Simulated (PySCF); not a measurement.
# Continuum solvent and chemical shifts

Bonds (- single, = double, # triple, : aromatic): C1=C2 1.341 Å, C2-C3 1.503 Å, C2-Si4 1.883 Å, Si4-C5 1.882 Å. C1 carries H6, H7; C3 carries H8, H9, H10; Si4 carries H11, H12; C5 carries H13, H14, H15. H7 is cis to C3; H6 is trans to C3.

GIAO PBE0/pcSseg-1 in PySCF on one PBE0-D3(BJ)/def2-SVP conformer, non-relativistic, equivalent nuclei averaged. Solvents enter as an IEF-PCM continuum (chloroform with ε = 4.7, tetrahydrofuran with ε = 7.4) around the gas-phase geometry. Shifts are referred to TMS computed in the same medium.

Gas phase, δ in ppm: C2 152.0, C1 137.2, C3 25.4, C5 -6.4, Si4 -32.6, H7 5.90, H6 5.85, H11/H12 4.31, H8/H9/H10 1.93, H13/H14/H15 0.25. Dipole moment 0.83 D.

(1) How does each δ change in the continuum?

(2) Which nuclei move most (in ppm), and what does the model miss?

## Answers

(1) 
```csv
atoms,environment,"Δδ, chloroform","Δδ, tetrahydrofuran"
C2,fully substituted alkene carbon,+2.3,+2.7
C1,terminal =CH2 carbon,+0.5,+0.6
C3,allylic methyl carbon,+0.3,+0.4
C5,methyl carbon bonded to Si,+0.1,+0.2
Si4,"silicon bonded to 2 C, 2 H",+0.2,+0.3
H7,hydrogen on a terminal =CH2 carbon,+0.07,+0.08
H6,hydrogen on a terminal =CH2 carbon,+0.04,+0.05
H11/H12,hydrogen on a silicon bonded to 2 C,-0.09,-0.10
H8/H9/H10,hydrogen on an allylic methyl carbon,+0.06,+0.07
H13/H14/H15,hydrogen on a methyl carbon bonded to Si,+0.06,+0.07
```

Changes are relative to the gas phase. The dipole moment becomes 1.04 D in chloroform, 1.08 D in tetrahydrofuran.

(2) C2 (fully substituted alkene carbon, +2.7 ppm) in tetrahydrofuran. A continuum only polarises the solute; specific hydrogen bonds, the anisotropy of aromatic solvents and changes of geometry or conformer are outside it.

Time and hardware: 3 timed runs behind this (PBE0/pcSseg-1 NMR shielding; inputs of 15 atoms) took 10 to 41 s of wall time each, on one thread (processor not recorded).
